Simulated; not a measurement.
Results of a calculation; reference values are marked as such.
Question: These are the eigenvalues of the occupied orbitals of an atom or ion with whole-number occupations (eV). Level of theory: scalar-relativistic Kohn-Sham, r2SCAN, spin-polarised, spherical densities, finite nucleus; meta-GGA in the generalised Kohn-Sham scheme; Fermi nuclear charge, rms radius of each element as measured or else 0.836 A^(1/3) + 0.57 fm (a radial shooting solver on a logarithmic mesh with Libxc functionals).

orbital  eigenvalue
1s        -151664.2
2s        -30828.25
2p        -24852.60
3s        -9147.730
3p        -7519.168
3d        -6330.709
4s        -3508.111
4p        -2968.192
4d        -2506.730
4f        -2055.595

Which element is it, and in what charge state? The configuration may be excited. Open shells, if any, are filled with parallel spins first.

Answer: Z = 102, nobelium, charge +42: No42+ in [Kr] 4d10 4f14. The list shows which subshells hold electrons but not how many an open one holds; the 1s level, -5573.6 hartree, gives Z - s = 105.6 by -(Z - s)^2/2, which with screening and relativity narrows Z to a few neighbours, and the depths of the outer levels then fix element, charge and occupations together.

Cost: the run behind this took 0.2 s (wall time) on one thread (processor not recorded).
